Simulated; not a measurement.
Reactions of `O[SiH]([SiH3])P`.

Calculated with an electronic-structure code (gas phase, PBE0-D4/def2-TZVP geometries, no zero-point term in ΔE). CCSD(T)/CBS adds triple-zeta CCSD(T) − MP2 to the extrapolated MP2 energy (def2 sets, frozen cores). This one scheme is used for every species. DFT in def2-TZVPP. Each species was taken in one conformer, which may not be the lowest.

```
                                                      reaction  r2SCAN-D4 (kJ/mol)  ωB97M-V (kJ/mol)  CCSD/CBS(def2) (kJ/mol)
               `O[SiH]([SiH3])P` + `CC` → `CC[SiH](O)P` + SiH₄                   9                -2                        4
             `O[SiH]([SiH3])P` + H–F → `F[SiH]([SiH3])P` + H₂O                 -41               -41                      -41
                 `O[SiH]([SiH3])P` + CH₄ → `C[SiH](O)P` + SiH₄                   3                -7                       -3
             `O[SiH]([SiH3])P` + H–F → `O[SiH](F)[SiH3]` + PH₃                -124              -130                     -127
`O[SiH]([SiH3])P` + `O[SiH2]O` → `O[SiH2]OP` + `O[SiH2][SiH3]`                  50                40                       42
                      `O[SiH]([SiH3])P` → `O[SiH]` + `[SiH3]P`                 204               174                      182
            `O[SiH]([SiH3])P` + HCl → `O[SiH]([SiH3])Cl` + PH₃                 -83               -89                      -87
          `O[SiH]([SiH3])P` + CH₃OH → `CO[SiH](O)[SiH3]` + PH₃                 -82               -89                      -87
          `O[SiH]([SiH3])P` + CH₃NH₂ → `CNP` + `O[SiH2][SiH3]`                  57                47                       50
                 `O[SiH]([SiH3])P` + H₂S → `O[SiH](P)S` + SiH₄                 -72               -77                      -72
```

(1) Give the CCSD(T)/CBS values in the same order. (An estimate is asked.)

Largest T1 diagnostic: 0.016, for `O[SiH]`.

Results:

(1) Computed: 3, -39, -2, -122, 45, 185, -84, -84, 53, -72 kJ/mol.

Wall times of runs on species here (2 to 14 atoms): PBE0-D4/def2-TZVPP single point (24 runs), 0.15 to 6 s each on 2 to 4 threads; B97M-V/def2-TZVPP single point (21 runs), 0.45 to 21 s each on 2 to 4 threads; CCSD(T)/def2-TZVPP single point (24 runs), 0.25 s to 13 min each on 2 to 4 threads, plus one NVIDIA H100 GPU for one of the runs; PBE0-D4/def2-TZVP vibrational analysis (21 runs), 0.8 s to 5 min each on 2 to 4 threads. They ran on various AMD EPYC, Arm Neoverse and Intel Xeon processors (where recorded). Some hosts and some GPUs were shared with other jobs. The program was a development build.
